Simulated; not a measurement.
System: nickel atom, Ni (charge 0, triplet).

Quantity: electron affinity (to the doublet state of charge -1; a negative value means that the extra electron is unbound and the number depends on the basis; each state is the SCF solution reached for its spin; for the doublet the Hartree-Fock reference is unstable and T1 is 0.044), in eV. Valence correlation only, unless marked. UHF or UKS for open shells. No spin-orbit coupling. Frozen are the shells of the preceding noble gas and the d and f shells that filled before the atom's block. Non-relativistic. Anions need diffuse functions: def2-D sets add few. 

```
level                 program  electron affinity (eV)
--------------------  -------  ----------------------
HF/def2-SVPD          unnamed                   -2.54
SVWN5/def2-TZVPD      unnamed                    1.17
PBE/def2-TZVPD        unnamed                    0.94
r2SCAN/def2-TZVPD     unnamed                    0.81
B3LYP/def2-TZVPD      unnamed                    0.91
PBE0/def2-TZVPD       unnamed                    0.69
BHLYP/def2-TZVPD      unnamed                    0.29
CAM-B3LYP/def2-TZVPD  unnamed                    0.78
wB97M-V/def2-TZVPD    unnamed                    0.75
wB97X-V/def2-TZVPD    unnamed                    0.63
wB97X/def2-TZVPD      unnamed                    0.95
B2PLYP/def2-TZVPD     unnamed                    1.07
MP2/def2-SVPD         unnamed                   -0.59
SCS-MP2/def2-SVPD     unnamed                   -0.86
CCSD/def2-SVPD        unnamed                   -0.89
CCSD/def2-TZVPPD      unnamed                    0.45
CCSD/def2-QZVPPD      unnamed                    0.83
CCSD(T)/def2-SVPD     unnamed                   -0.79
CCSD(T)/def2-TZVPPD   unnamed                    0.76
CCSD(T)/def2-QZVPPD   unnamed                    1.01
```

The program is a quantum-chemistry and plane-wave code.
